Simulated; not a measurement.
All-electron atom: Ta4+ in [Kr] 4d10 4f14 5s2 5p5.75 5d1 6p0.25 (fractional occupations, a model configuration).

Calculated with a radial shooting solver on a logarithmic mesh with Libxc functionals: scalar-relativistic Kohn-Sham, AM05, spin-polarised, spherical densities, point nucleus; open shells are filled with parallel spins first (spin-orbit coupling, left out, can overturn this in heavy ions).

Energy parts (hartree):
part                       energy
total                 -15592.2138
kinetic                17131.3593
electron-nucleus      -38407.5221
Hartree                 5988.9023
exchange-correlation    -304.9534

Orbitals (lengths in bohr, moments of r in powers of bohr; <r^-3> diverges for s and p1/2; r(max) is where P^2 peaks):
orbital  occ.  eigenvalue (hartree)      <r^2>  <r^-3>   r(max)       <r^4>
1s up       1             -2475.553  0.0004790       -  0.01168   6.212e-07
1s down     1             -2475.552  0.0004790       -  0.01168   6.212e-07
2s up       1             -426.7357   0.007380       -  0.06689  0.00009396
2s down     1             -426.7331   0.007380       -  0.06689  0.00009396
2p up       3             -374.2473   0.006087   18730  0.05478  0.00007334
2p down     3             -374.2448   0.006087   18730  0.05478  0.00007334
3s up       1             -98.99730    0.04801       -   0.1888    0.003472
3s down     1             -98.99602    0.04801       -   0.1888    0.003472
3p up       3             -83.39015    0.04871    4154   0.1866    0.003721
3p down     3             -83.38871    0.04871    4154   0.1866    0.003721
3d up       5             -65.17123    0.04040   537.2   0.1519    0.002878
3d down     5             -65.16921    0.04040   537.2   0.1519    0.002878
4s up       1             -21.46287     0.2379       -   0.4289     0.08226
4s down     1             -21.46021     0.2379       -   0.4290     0.08224
4p up       3             -16.34266     0.2710   960.8   0.4497      0.1098
4p down     3             -16.33993     0.2710   960.8   0.4497      0.1097
4d up       5              -9.79240     0.3177   105.8   0.4615      0.1637
4d down     5              -9.78890     0.3175   105.8   0.4615      0.1633
4f up       7              -2.54474     0.5084   17.36   0.4407      0.6163
4f down     7              -2.53678     0.5031   17.44   0.4405      0.5985
5s up       1              -4.30852      1.331       -   0.9860       2.581
5s down     1              -4.27962      1.323       -   0.9843       2.550
5p up       3              -3.04519      1.784   140.8    1.116       4.768
5p down  2.75              -3.00851      1.771   142.5    1.113       4.701
5d up       1              -1.58088      3.339   9.124    1.445       17.80
5d down     0              -1.53425      3.346   9.229    1.438       18.06
5f up       0              -0.64826      13.23  0.4739    2.991       270.7
6s up       0              -1.39253      6.935       -    2.322       67.43
6s down     0              -1.35203      7.105       -    2.335       71.08
6p up    0.25              -1.08082      9.635   27.40    2.748       130.2
6d up       0              -0.70333      17.56   2.199    3.775       433.9

The highest occupied level is 6p up at -29.411 eV. The configuration is held as typed, so some empty levels lie below it. The density falls to 0.001 e/bohr^3 at r = 3.36 bohr. Spin moment in Bohr magnetons: 1.5.

The calculation behind this took 0.35 s (wall time) on one thread (processor not recorded).
